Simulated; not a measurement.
Cost and result up the ladder for trans-Cu(NH3)2(malonaldehydate)2 (C₆H₁₂CuN₂O₄) (25 atoms). Total charge 0; doublet. Geometry: PBE-D4/def2-SVP.

```
atom    x (Å)    y (Å)    z (Å)
 Cu1  -0.0009   0.0000  -0.0005
  N2   0.5172  -0.7078  -2.1474
  H3   0.5881   0.0428  -2.8472
  H4  -0.1909  -1.3681  -2.4939
  H5   1.4179  -1.2037  -2.1543
  N6  -0.5148   0.7075   2.1475
  H7  -0.5953  -0.0445   2.8447
  H8  -1.4089   1.2153   2.1568
  H9   0.2021   1.3571   2.4959
 O10   1.4552  -1.2078   0.7621
 C11   1.2048  -2.3369   1.2753
 C12  -0.0322  -3.0162   1.3411
 C13  -1.2289  -2.5408   0.7599
 O14  -1.4276  -1.4493   0.1512
 H15   2.0787  -2.8725   1.7314
 H16  -0.0530  -4.0015   1.8293
 H17  -2.1151  -3.2235   0.8436
 O18  -1.4566   1.2077  -0.7629
 C19  -1.2065   2.3368  -1.2759
 C20   0.0302   3.0164  -1.3413
 C21   1.2269   2.5410  -0.7602
 O22   1.4258   1.4497  -0.1513
 H23  -2.0800   2.8724  -1.7313
 H24   0.0509   4.0018  -1.8293
 H25   2.1130   3.2241  -0.8432
```

The program on 2 threads of AMD EPYC 7R13 on a shared host and a share (18 GiB) of an NVIDIA H100 80GB HBM3. Times are rough, and most runs start from the orbitals of an earlier one. ωB97M-V/def2-TZVP serves as the yardstick here, not as an exact answer. Differences are given only for rows in sets of like size (and for xTB, whose basis is part of the method), since another set adds its own error. Binding counts from free atoms at the same level (Cu doublet, N quartet, H doublet, O triplet, C triplet; other spins of the atoms weren't run), without zero-point energy or a counterpoise term.

Correlated methods freeze 21 core orbitals. Single mean-field runs in def2-TZVP are fitted with def2-universal-jkfit. No other spin state of charge 0 was run.

Correlated methods converge slowly with the basis.

| level | functions | binding energy per atom (eV) | difference from ωB97M-V/def2-TZVP (eV) |
| --- | --- | --- | --- |
| PBE0-D4/def2-SVP | 259 | 4.33 | – |
| PBE-D4/def2-TZVP (with forces) | 489 | 4.39 | 0.16 |
| PBE0-D4/def2-TZVP (with forces) | 489 | 4.24 | 0.01 |
| PBE-D4/def2-SVP | 259 | 4.49 | – |
| MP2/def2-TZVP | 489 | 4.13 | -0.11 |
| r2SCAN-D4/def2-TZVP | 489 | 4.26 | 0.03 |
| ωB97M-V/def2-TZVP | 489 | 4.23 | 0.00 |

(1) Estimate how long each takes.

Results:

(1) PBE-D4/def2-SVP 2.8 s; PBE0-D4/def2-SVP 3.8 s; MP2/def2-TZVP 5.5 s; PBE-D4/def2-TZVP (with forces) 6.5 s; r2SCAN-D4/def2-TZVP 7 s; PBE0-D4/def2-TZVP (with forces) 7.5 s; ωB97M-V/def2-TZVP 11 s. On shared hardware such times vary by a factor of up to 3.
